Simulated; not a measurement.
Consider the substitution at a C–Sb bond: `[CH3][Sb]([CH3])[OH]` + `C[NH][ZnH]` → `C[N](C)[ZnH]` + `[CH3][SbH][OH]`.

Program: an electronic-structure code. Geometries: PBE0-D4/def2-TZVP. ΔE: electronic, gas phase. CBS: MP2 limit from def2 TZ/QZ plus the TZ coupled-cluster correction, frozen cores. DFT in def2-TZVPP. def2 core potentials past Kr. For Sb outer-core shells are correlated without core-valence functions, which leaves a few kJ/mol of doubt a bond. Scalar relativity is left out up to krypton. One conformer a species, not always the lowest.

```json
{"level": "r2SCAN-D4", "ΔE (kcal/mol)": "14.4", "difference from CCSD(T)/CBS": "-2.0"}
{"level": "PBE0-D4", "ΔE (kcal/mol)": "14.0", "difference from CCSD(T)/CBS": "-2.4"}
{"level": "PBE", "ΔE (kcal/mol)": "13.7", "difference from CCSD(T)/CBS": "-2.7"}
{"level": "r2SCAN", "ΔE (kcal/mol)": "14.4", "difference from CCSD(T)/CBS": "-2.0"}
{"level": "PBE0", "ΔE (kcal/mol)": "13.9", "difference from CCSD(T)/CBS": "-2.5"}
{"level": "MP2/def2-TZVPP", "ΔE (kcal/mol)": "16.2", "difference from CCSD(T)/CBS": "-0.2"}
{"level": "CCSD/def2-TZVPP", "ΔE (kcal/mol)": "14.6", "difference from CCSD(T)/CBS": "-1.8"}
{"level": "CCSD(T)/def2-TZVPP", "ΔE (kcal/mol)": "14.7", "difference from CCSD(T)/CBS": "-1.7"}
{"level": "HF/def2-QZVPP", "ΔE (kcal/mol)": "13.6", "difference from CCSD(T)/CBS": "-2.8"}
{"level": "HF/CBS(def2)", "ΔE (kcal/mol)": "13.6", "difference from CCSD(T)/CBS": "-2.8"}
{"level": "CCSD(T)/CBS", "ΔE (kcal/mol)": "16.4", "difference from CCSD(T)/CBS": "0"}
```

Largest T1 diagnostic among the species: 0.015.

In def2-TZVPP, CCSD(T) changes the Hartree–Fock value by +1.3 kcal/mol (the triples alone add +0.1 kcal/mol) and MP2 changes it by +2.7 kcal/mol.

CCSD(T)/CBS has its own doubt, a few kJ/mol and more with outer-core shells, so smaller differences from it don't rank the levels.

Wall-clock times of runs on species here (8 to 11 atoms): PBE0-D4/def2-TZVPP single point (4 runs), 1.6 to 2.6 s each; r2SCAN-D4/def2-TZVPP single point (4 runs), 2.2 to 4.7 s each; MP2/def2-QZVPP single point (2 runs), 15 to 16 s each; PBE0-D4/def2-TZVP relaxation (4 runs), 17 to 30 s each; PBE0-D4/def2-TZVP vibrational analysis (3 runs), 59 s to 2 min each; CCSD(T)/def2-TZVPP single point (2 runs), 76 s to 2.6 min each. They ran on 2 to 4 threads of Arm Neoverse V2 or Intel Xeon Platinum 8581C. The hosts were shared, and the program was a development build.
